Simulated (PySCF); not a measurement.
# Group charges in `OCC(F)(F)[SiH2]F`

Species: C₂H₅F₃OSi.
Atom-mapped SMILES: `[OH:1][CH2:2][C:3]([F:4])([F:5])[SiH2:6][F:7]` (hydrogens: H8 on O1; H9, H10 on C2; H11, H12 on Si6)

Geometry (GFN2-xTB, Å), atoms numbered from 1 in this order:
```xyz
12
C2H5F3OSi angstrom
O     -0.896    1.116    0.944
C     -1.241   -0.157    0.449
C      0.080   -0.907    0.377
F      0.261   -1.657    1.508
F      0.043   -1.831   -0.632
Si     1.523    0.367    0.157
F      1.078    1.296   -1.077
H     -1.613    1.741    0.798
H     -1.953   -0.666    1.112
H     -1.657   -0.101   -0.563
H      2.670   -0.382   -0.329
H      1.706    1.180    1.336
```

Atomic charges (e) from the PBE0/pcSseg-1 density (PySCF):

```json
{"atom": "O1", "Mulliken": "-0.4699", "IAO": "-0.5329", "Hirshfeld": "-0.1890", "ESP-fitted": "-0.6076"}
{"atom": "C2", "Mulliken": "+0.0537", "IAO": "-0.0854", "Hirshfeld": "-0.0174", "ESP-fitted": "+0.0391"}
{"atom": "C3", "Mulliken": "+0.2232", "IAO": "+0.2936", "Hirshfeld": "+0.0928", "ESP-fitted": "+0.3322"}
{"atom": "F4", "Mulliken": "-0.3056", "IAO": "-0.3046", "Hirshfeld": "-0.1125", "ESP-fitted": "-0.2267"}
{"atom": "F5", "Mulliken": "-0.3044", "IAO": "-0.3032", "Hirshfeld": "-0.1082", "ESP-fitted": "-0.2368"}
{"atom": "Si6", "Mulliken": "+0.9514", "IAO": "+1.0757", "Hirshfeld": "+0.4024", "ESP-fitted": "+0.5769"}
{"atom": "F7", "Mulliken": "-0.4298", "IAO": "-0.5396", "Hirshfeld": "-0.2052", "ESP-fitted": "-0.2910"}
{"atom": "H8", "Mulliken": "+0.2477", "IAO": "+0.3658", "Hirshfeld": "+0.1843", "ESP-fitted": "+0.4306"}
{"atom": "H9", "Mulliken": "+0.1316", "IAO": "+0.1486", "Hirshfeld": "+0.0452", "ESP-fitted": "+0.0890"}
{"atom": "H10", "Mulliken": "+0.1297", "IAO": "+0.1488", "Hirshfeld": "+0.0474", "ESP-fitted": "+0.0719"}
{"atom": "H11", "Mulliken": "-0.1217", "IAO": "-0.1406", "Hirshfeld": "-0.0737", "ESP-fitted": "-0.1079"}
{"atom": "H12", "Mulliken": "-0.1059", "IAO": "-0.1262", "Hirshfeld": "-0.0662", "ESP-fitted": "-0.0697"}
```

Problem. Cut each of the bonds O1–C2, C2–C3 and Si6–C3 in turn and sum the charges on the side of the atom named first.

Solution. In e; the other side holds the opposite charge:

```tsv
bond cut	piece	atoms	Mulliken	IAO	Hirshfeld	ESP-fitted
O1–C2	OH	2	-0.222	-0.167	-0.005	-0.177
C2–C3	CH3O	5	+0.093	+0.045	+0.070	+0.023
Si6–C3	SiFH2	4	+0.294	+0.269	+0.057	+0.108
```

Extremes among these pieces. Mulliken: lowest OH at O1, highest SiFH2 at Si6; IAO: lowest OH at O1, highest SiFH2 at Si6; Hirshfeld: lowest OH at O1, highest CH3O at C2; ESP-fitted: lowest OH at O1, highest SiFH2 at Si6.

Problem. Do the schemes agree better on the pieces than on the single atoms at the cuts?

Solution. The spread between schemes averages 0.175 e for the pieces and 0.410 e for the atoms named first; it is smaller for the piece at 3 of the 3 cuts. On average they agree better on the pieces.

One conformer (not necessarily the lowest) at the GFN2-xTB geometry, without solvent, vibrations or thermal averaging.

The PBE0/pcSseg-1 NMR shielding run behind this (12 atoms in its input) took 34 s on one thread of Arm Neoverse N1, with a peak memory of 0.71 GiB. The host was shared, so the time is rough.
